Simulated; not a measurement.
The numbers below are computed, except where a source is named.
Tb+, 64 electrons, occupied as [Kr] 4d10 4f9 5s1 5p6 6s1 6p1 (not the ground configuration). Code: a radial shooting solver on a logarithmic mesh with Libxc functionals. Model: Dirac Kohn-Sham, LDA (Slater exchange, Perdew-Wang correlation), spin-unpolarised, spherical densities, finite nucleus; open shells are shared between the two j in proportion to 2j + 1; Fermi nuclear charge, rms radius 5.06 fm.

Unscreened Slater integrals over Kohn-Sham orbitals (cm^-1). Large and small components are both included. Empty in this configuration: 5d3/2.

\begin{tabular}{lr}
integral & value \\ \hline
F0(6p3/2,6p3/2) & 45014 \\
F2(6p3/2,6p3/2) & 24641 \\
F0(6p3/2,6p1/2) & 46141 \\
G2(6p3/2,6p1/2) & 25004 \\
F0(6p3/2,6s1/2) & 49749 \\
G1(6p3/2,6s1/2) & 29947 \\
F0(6p3/2,4f7/2) & 59240 \\
F2(6p3/2,4f7/2) & 7438.4 \\
G2(6p3/2,4f7/2) & 2007.5 \\
G4(6p3/2,4f7/2) & 1804.9 \\
F0(6p3/2,5d3/2) & 54086 \\
F2(6p3/2,5d3/2) & 19477 \\
G1(6p3/2,5d3/2) & 11000 \\
G3(6p3/2,5d3/2) & 8531.3 \\
F0(6p1/2,6p1/2) & 47400 \\
F0(6p1/2,6s1/2) & 51485 \\
G1(6p1/2,6s1/2) & 33307 \\
F0(6p1/2,4f7/2) & 62212 \\
G4(6p1/2,4f7/2) & 1996.6 \\
F0(6p1/2,5d3/2) & 56489 \\
G1(6p1/2,5d3/2) & 13706 \\
F0(6s1/2,6s1/2) & 57401 \\
F0(6s1/2,4f7/2) & 74546 \\
G3(6s1/2,4f7/2) & 3138.3 \\
F0(6s1/2,5d3/2) & 65634 \\
G2(6s1/2,5d3/2) & 19744 \\
F0(4f7/2,4f7/2) & 236310 \\
F2(4f7/2,4f7/2) & 109460 \\
F4(4f7/2,4f7/2) & 68120 \\
F6(4f7/2,4f7/2) & 48851 \\
F0(4f7/2,5d3/2) & 108970 \\
F2(4f7/2,5d3/2) & 27631 \\
G3(4f7/2,5d3/2) & 11375 \\
G5(4f7/2,5d3/2) & 8494.3 \\
F0(5d3/2,5d3/2) & 84761 \\
F2(5d3/2,5d3/2) & 43419 \\
\end{tabular}

Timing: the calculation behind this took 0.21 s on one thread (processor not recorded).
